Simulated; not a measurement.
C₂H₆CuN⁻, that is Cu(NH3)(vinyl) with one electron more. The state is a doublet with charge -1. Geometry PBE-D4/def2-SVP, that of the neutral singlet; atoms count from 1.

```csv
atom,x (Å),y (Å),z (Å)
Cu1,0.1714,-0.4500,-0.1593
N2,0.4824,-2.2987,0.4584
H3,0.8350,-2.9064,-0.2967
H4,-0.3782,-2.7413,0.8152
H5,1.1752,-2.3443,1.2212
C6,-0.1206,1.2982,-0.7579
C7,-0.6181,2.3283,-0.0345
H8,0.1299,1.5470,-1.8129
H9,-0.9117,2.2255,1.0266
H10,-0.7653,3.3417,-0.4601
```

The highest occupied level of the charge -1 doublet lies above zero (up to 1.47 eV). By energy differences it is unbound by 0.23 eV (vertical, against the charge 0 singlet, at PBE0-D4/def2-TZVPD) and held by the finite basis.

Problem. Estimate the Mulliken populations from the PBE0/def2-TZVPD orbitals of the program.

Solution. 
```tsv
atom	charge (e)	spin (α − β)	d electrons
Cu1	-1.98	1.28	9.78
N2	-0.08	-0.19	–
H3	0.45	-0.17	–
H4	0.37	-0.09	–
H5	0.36	-0.09	–
C6	-0.26	0.28	–
C7	-0.45	0.01	–
H8	0.25	-0.02	–
H9	0.17	-0.01	–
H10	0.17	0.00	–
```
Mulliken values depend strongly on the basis. With diffuse functions, as here, like atoms can get unlike values, and bond orders can come out too low or too high.

Problem. Where does the spin sit?

Solution. Summed by element: Cu 1.28, N -0.19, H -0.38, C 0.29, of 1 unpaired in all. Largest on single atoms: Cu1 1.28, C6 0.28, N2 -0.19.

Problem. And the Mayer bond orders between heavy atoms (over 0.3)?

Solution. Cu1–C6 1.68 (1.87 Å); C6–C7 1.79 (1.35 Å).
